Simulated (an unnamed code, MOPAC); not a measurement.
drum (HSn)5(methylSn)O6(HCO2)6, neutral singlet in the gas phase. In the def2 sets core potentials replace the inner electrons of Sn.

Cartesian coordinates (Å):
```xyz
45

Sn     2.1023     0.0007     0.8934
O      0.8256     1.6992     0.6520
Sn    -1.2620     1.9500     0.9629
O     -2.0935     0.0024     0.7323
Sn    -1.2667    -1.9468     0.9660
O      0.8204    -1.6958     0.6565
O      1.7520    -0.0016    -1.2186
Sn     0.9236     1.9444    -1.4658
O     -1.1710     1.6874    -1.1584
Sn    -2.4504     0.0012    -1.3789
O     -1.1736    -1.6868    -1.1564
Sn     0.9210    -1.9467    -1.4610
O      3.7771     1.4142     0.5104
O      2.9886     2.6954    -1.2103
C      3.8557     2.3233    -0.3657
H      4.8285     2.8781    -0.4020
O      0.5439     4.1037    -1.1450
O     -0.8968     4.1072     0.6303
C     -0.1771     4.6491    -0.2595
H     -0.1796     5.7694    -0.2629
O     -3.3293     2.6952     0.7068
O     -4.1190     1.4098    -1.0105
C     -4.1957     2.3234    -0.1382
H     -5.1665     2.8815    -0.1091
O     -4.1217    -1.4039    -1.0122
O     -3.3352    -2.6902     0.7058
C     -4.2002    -2.3176    -0.1399
H     -5.1710    -2.8759    -0.1135
O     -0.9039    -4.1052     0.6342
O      0.5382    -4.1050    -1.1397
C     -0.1850    -4.6489    -0.2550
H     -0.1920    -5.7691    -0.2602
O      2.9841    -2.7006    -1.1968
O      3.7745    -1.4151     0.5202
C      3.8507    -2.3284    -0.3518
H      4.8213    -2.8875    -0.3831
H     -1.3176     2.1277     2.6721
H     -1.3281    -2.1269     2.6743
H      0.9807     2.1186    -3.1738
H     -2.7123     0.0015    -3.0767
H      0.9819    -2.1245    -3.1685
C      2.3836    -0.0040     3.0188
H      2.3929    -1.0529     3.3664
H      1.5522     0.5591     3.4825
H      3.3494     0.4908     3.2285
```
Charge 0, spin multiplicity 1.

All levels are single points at this geometry (PBE-D3(BJ)/def2-SVP); Pople sets use spherical d functions. Orbital energies aren't observables, and empty levels follow the basis.

```json
[
 {"level": "CAM-B3LYP-D3(BJ)/def2-SVP in the unnamed code", "HOMO (eV)": "-9.35", "LUMO (eV)": "-0.69", "gap (eV)": "8.66", "dipole (D)": "1.01", "vertical IE, Delta-SCF (eV)": "–"},
 {"level": "PBE-D3(BJ)/def2-SVP in the unnamed code", "HOMO (eV)": "-6.66", "LUMO (eV)": "-2.51", "gap (eV)": "4.15", "dipole (D)": "1.10", "vertical IE, Delta-SCF (eV)": "–"},
 {"level": "PBE0-D3(BJ)/def2-SVP in the unnamed code", "HOMO (eV)": "-8.08", "LUMO (eV)": "-1.72", "gap (eV)": "6.36", "dipole (D)": "1.04", "vertical IE, Delta-SCF (eV)": "–"},
 {"level": "AM1 in MOPAC", "HOMO (eV)": "-8.84", "LUMO (eV)": "0.40", "gap (eV)": "9.24", "dipole (D)": "0.29", "vertical IE, Delta-SCF (eV)": "–"},
 {"level": "PM3 in MOPAC", "HOMO (eV)": "-10.34", "LUMO (eV)": "-1.67", "gap (eV)": "8.68", "dipole (D)": "0.90", "vertical IE, Delta-SCF (eV)": "–"},
 {"level": "PM6 in MOPAC", "HOMO (eV)": "-10.14", "LUMO (eV)": "-1.08", "gap (eV)": "9.06", "dipole (D)": "0.28", "vertical IE, Delta-SCF (eV)": "–"},
 {"level": "PM7 in MOPAC", "HOMO (eV)": "-8.31", "LUMO (eV)": "1.44", "gap (eV)": "9.75", "dipole (D)": "0.32", "vertical IE, Delta-SCF (eV)": "–"}
]
```

The unnamed code is an electronic-structure program.
